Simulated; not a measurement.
Reactions of ClFH4OSiSn, SMILES `[OH][SnH]([Cl])[SiH2]F`.

Computed with an electronic-structure code on PBE0-D4/def2-TZVP structures; ΔE is electronic, products minus reactants. CBS: MP2 limit from def2 TZ/QZ plus the TZ coupled-cluster correction, frozen cores. This one scheme is used for every species. def2 core potentials past Kr. For Sn outer-core shells are correlated without core-valence functions, which leaves a few kJ/mol of doubt a bond. One conformer a species, not always the lowest.

Q: Order these by ΔE at CCSD(T)/CBS, lowest first. (Best estimate.)
A. `[OH][SnH]([Cl])[SiH2]F` + `C=C(S)S` → `C=C(S)S[SiH2]F` + `[OH][SnH2][Cl]`
B. `[OH][SnH]([Cl])[SiH2]F` + `CO[SiH2]N` → `CO[SiH2]N[SiH2]F` + `[OH][SnH2][Cl]`
C. `[OH][SnH]([Cl])[SiH2]F` + H–F → `F[SiH2]F` + `[OH][SnH2][Cl]`
D. `[OH][SnH]([Cl])[SiH2]F` + `BC(=C)O` → `BC(=C)O[SiH2]F` + `[OH][SnH2][Cl]`

A: C (-31.4 kcal/mol), D (-19.3 kcal/mol), B (-14.2 kcal/mol), A (-11.2 kcal/mol).

Largest T1 diagnostic: 0.013, for `[OH][SnH]([Cl])[SiH2]F`.

Wall times of runs on species here: PBE0-D4/def2-TZVP vibrational analysis (5 runs), 1.2 s to 6.5 min each. They ran on 2 to 4 threads of various Arm Neoverse and Intel Xeon processors (where recorded). Some shared hosts; development build.
